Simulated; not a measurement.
Hs7+, configuration [Rn] 5f14 6d1.

Method: Dirac Kohn-Sham, PBE, spin-unpolarised, spherical densities, finite nucleus; open shells fill j = l - 1/2 first; Fermi nuclear charge, rms radius 5.97 fm (estimated from 0.836 A^(1/3) + 0.57 fm); computed with a radial shooting solver on a logarithmic mesh with Libxc functionals.

Energy parts (eV):
total: -1166030.50
kinetic: 1600960.45
electron-nucleus: -3161499.93
Hartree: 412191.16
exchange-correlation: -17682.19

Orbitals (lengths in bohr, moments of r in powers of bohr; r(90%) holds 90 % of the orbital's charge):
[
 {"orbital": "1s1/2", "occ.": "2", "eigenvalue (eV)": "-173562.5", "r(90%)": "0.0199", "<1/r>": "169.8"},
 {"orbital": "2s1/2", "occ.": "2", "eigenvalue (eV)": "-34711.64", "r(90%)": "0.0695", "<1/r>": "44.91"},
 {"orbital": "2p1/2", "occ.": "2", "eigenvalue (eV)": "-33762.87", "r(90%)": "0.0589", "<1/r>": "45.29"},
 {"orbital": "2p3/2", "occ.": "4", "eigenvalue (eV)": "-24930.89", "r(90%)": "0.0759", "<1/r>": "27.52"},
 {"orbital": "3s1/2", "occ.": "2", "eigenvalue (eV)": "-9262.137", "r(90%)": "0.169", "<1/r>": "15.89"},
 {"orbital": "3p1/2", "occ.": "2", "eigenvalue (eV)": "-8803.444", "r(90%)": "0.161", "<1/r>": "15.89"},
 {"orbital": "3p3/2", "occ.": "4", "eigenvalue (eV)": "-6686.174", "r(90%)": "0.192", "<1/r>": "11.16"},
 {"orbital": "3d3/2", "occ.": "4", "eigenvalue (eV)": "-5966.426", "r(90%)": "0.171", "<1/r>": "11.06"},
 {"orbital": "3d5/2", "occ.": "6", "eigenvalue (eV)": "-5588.118", "r(90%)": "0.179", "<1/r>": "10.30"},
 {"orbital": "4s1/2", "occ.": "2", "eigenvalue (eV)": "-2647.411", "r(90%)": "0.351", "<1/r>": "6.784"},
 {"orbital": "4p1/2", "occ.": "2", "eigenvalue (eV)": "-2425.963", "r(90%)": "0.349", "<1/r>": "6.698"},
 {"orbital": "4p3/2", "occ.": "4", "eigenvalue (eV)": "-1831.847", "r(90%)": "0.407", "<1/r>": "5.087"},
 {"orbital": "4d3/2", "occ.": "4", "eigenvalue (eV)": "-1485.794", "r(90%)": "0.405", "<1/r>": "4.918"},
 {"orbital": "4d5/2", "occ.": "6", "eigenvalue (eV)": "-1386.162", "r(90%)": "0.420", "<1/r>": "4.648"},
 {"orbital": "4f5/2", "occ.": "6", "eigenvalue (eV)": "-930.9447", "r(90%)": "0.405", "<1/r>": "4.428"},
 {"orbital": "4f7/2", "occ.": "8", "eigenvalue (eV)": "-902.0994", "r(90%)": "0.412", "<1/r>": "4.327"},
 {"orbital": "5s1/2", "occ.": "2", "eigenvalue (eV)": "-721.7696", "r(90%)": "0.687", "<1/r>": "3.119"},
 {"orbital": "5p1/2", "occ.": "2", "eigenvalue (eV)": "-625.1334", "r(90%)": "0.707", "<1/r>": "3.013"},
 {"orbital": "5p3/2", "occ.": "4", "eigenvalue (eV)": "-460.4870", "r(90%)": "0.825", "<1/r>": "2.388"},
 {"orbital": "5d3/2", "occ.": "4", "eigenvalue (eV)": "-319.4585", "r(90%)": "0.899", "<1/r>": "2.179"},
 {"orbital": "5d5/2", "occ.": "6", "eigenvalue (eV)": "-295.6739", "r(90%)": "0.937", "<1/r>": "2.067"},
 {"orbital": "6s1/2", "occ.": "2", "eigenvalue (eV)": "-190.9634", "r(90%)": "1.43", "<1/r>": "1.362"},
 {"orbital": "6p1/2", "occ.": "2", "eigenvalue (eV)": "-157.8486", "r(90%)": "1.54", "<1/r>": "1.255"},
 {"orbital": "5f5/2", "occ.": "6", "eigenvalue (eV)": "-132.7521", "r(90%)": "1.19", "<1/r>": "1.662"},
 {"orbital": "5f7/2", "occ.": "8", "eigenvalue (eV)": "-128.1862", "r(90%)": "1.22", "<1/r>": "1.620"},
 {"orbital": "6p3/2", "occ.": "4", "eigenvalue (eV)": "-125.0510", "r(90%)": "1.83", "<1/r>": "1.008"},
 {"orbital": "6d3/2", "occ.": "1", "eigenvalue (eV)": "-84.9981", "r(90%)": "2.25", "<1/r>": "0.8165"},
 {"orbital": "6d5/2", "occ.": "0", "eigenvalue (eV)": "-81.5930", "r(90%)": "2.33", "<1/r>": "0.7808"}
]

The highest occupied level is 6d3/2 at -84.998 eV. The density falls to 0.001 e/bohr^3 at r = 2.82 bohr. For comparison, the ionisation energy in NIST's Atomic Spectra Database is 91.7 eV (semi-empirical). In exact Kohn-Sham theory the highest level is minus the ionisation energy, but local and semilocal functionals leave it too shallow, through self-interaction and a potential that decays too fast; potentials with the right tail come closer.

Beside tabulated values, note that spin-unpolarised runs miss the spin-polarisation part of the exchange energy of open shells.

The run behind this took 0.27 s of wall time on one thread (processor not recorded).
